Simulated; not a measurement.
The numbers below are computed, except where a source is named.
Task: Coherent X-ray form factor from a spherical all-electron density. Level of theory: Dirac Kohn-Sham, PBE, spin-unpolarised, spherical densities, finite nucleus; Fermi nuclear charge, rms radius of each element as measured or else 0.836 A^(1/3) + 0.57 fm (a radial shooting solver on a logarithmic mesh with Libxc functionals).

sin(theta)/lambda (1/angstrom),f0 (electrons)
0.05,88.140
0.1,83.943
0.15,79.327
0.2,74.938
0.25,70.820
0.3,66.975
0.4,60.145
0.5,54.302
0.6,49.194
0.8,40.789
1,34.405
1.25,28.272
1.5,23.461
2,17.169

The species is in the configuration that NIST lists as its ground one. Which atom or ion scatters so?

Result: Neutral thorium, [Rn] 6d2 7s2. Extrapolating in s^2 from the first two rows gives f0(0) = 89.5, near the electron count 90; among species with that count, the fall with angle is slower the higher Z, and the table is that of Z = 90; from so few rows the species is fixed only to a neighbour or two.

Time and hardware: the run behind this took 0.26 s of wall time on one thread (processor not recorded).
